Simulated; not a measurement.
Ionisation ladder of tantalum, from Ta to Ta21+. Each ion is in the ground configuration listed by NIST, and IE = E(next ion) - E(this ion). All-electron calculation, Dirac Kohn-Sham, PBE, spin-unpolarised, spherical densities, point nucleus; open shells are shared between the two j in proportion to 2j + 1. Program: a radial shooting solver on a logarithmic mesh with Libxc functionals.

species           configuration  IE, Delta-SCF (eV)  -e(HOMO) (eV)   HOMO  <r> HOMO (bohr)  IE, NIST (eV)       kind  error (eV)
Ta            [Xe] 4f14 5d3 6s2               8.472          3.367  5d5/2             2.31          7.550       exp.      +0.922
Ta+           [Xe] 4f14 5d3 6s1              14.974         10.234  5d5/2             2.14           16.2  semi-emp.      -1.226
Ta2+              [Xe] 4f14 5d3              23.593         18.026  5d5/2             2.01             23     theory      +0.493
Ta3+              [Xe] 4f14 5d2              35.017         28.777  5d5/2             1.86             35     theory      +0.017
Ta4+              [Xe] 4f14 5d1              47.515         40.730  5d5/2             1.75          48.27  semi-emp.      -0.757
Ta5+                  [Xe] 4f14              95.064         81.299  4f7/2            0.636          94.01  semi-emp.      +1.054
Ta6+                  [Xe] 4f13              124.01         107.41  4f7/2            0.614            119     theory        +5.0
Ta7+     [Kr] 4d10 4f13 5s2 5p5              142.33         127.78  4f7/2            0.609            139     theory        +3.3
Ta8+     [Kr] 4d10 4f13 5s2 5p4              161.11         147.91  5p3/2             1.19            159     theory        +2.1
Ta9+     [Kr] 4d10 4f13 5s2 5p3              180.30         166.73  5p3/2             1.17            180     theory        +0.3
Ta10+    [Kr] 4d10 4f13 5s2 5p2              199.88         185.95  5p3/2             1.15            213     theory       -13.1
Ta11+    [Kr] 4d10 4f13 5s2 5p1              219.83         205.54  5p3/2             1.13            235     theory       -15.2
Ta12+        [Kr] 4d10 4f13 5s2              256.66         239.16  4f7/2            0.583            262     theory        -5.3
Ta13+        [Kr] 4d10 4f12 5s2              290.78         272.48  4f7/2            0.568            304     theory       -13.2
Ta14+        [Kr] 4d10 4f11 5s2              334.24         307.30  4f7/2            0.554            338     theory        -3.8
Ta15+        [Kr] 4d10 4f11 5s1              357.70         334.30  4f7/2            0.549            363     theory        -5.3
Ta16+            [Kr] 4d10 4f11              381.62         361.78  4f7/2            0.545            396     theory       -14.4
Ta17+            [Kr] 4d10 4f10              420.07         399.51  4f7/2            0.533            439     theory       -18.9
Ta18+             [Kr] 4d10 4f9              459.84         438.58  4f7/2            0.521            482     theory       -22.2
Ta19+             [Kr] 4d10 4f8              500.90         478.95  4f7/2            0.511            530     theory       -29.1
Ta20+             [Kr] 4d10 4f7              543.21         520.59  4f7/2            0.501            570     theory       -26.8
Ta21+             [Kr] 4d10 4f6              586.75         563.47  4f7/2            0.492            610     theory       -23.2

Reference values: NIST Atomic Spectra Database (exp. = measured, semi-emp. = semi-empirical, theory = theoretical value adopted there). Errors are taken from the NIST values before rounding. The ionisation energy per charge of the ion left behind rises most, in proportion, at Ta5+ ([Xe] 4f14), from 9.503 to 15.844 eV. Against the entries that are not theoretical the mean signed error is +1.1 % and the largest +12.2 %. Spin polarisation and multiplet splitting are left out, so open shells lie too high by an amount that depends on their filling. Sharing an open shell by 2j + 1 raises it above the true ground level by a part of the spin-orbit splitting, which enters the differences from NIST.

Beside tabulated values, note that spin-unpolarised runs miss the spin-polarisation part of the exchange energy of open shells.

Cost: 23 timed runs behind this needed 0.12 to 0.19 s of wall time each (median 0.15 s), on one thread (processor not recorded).
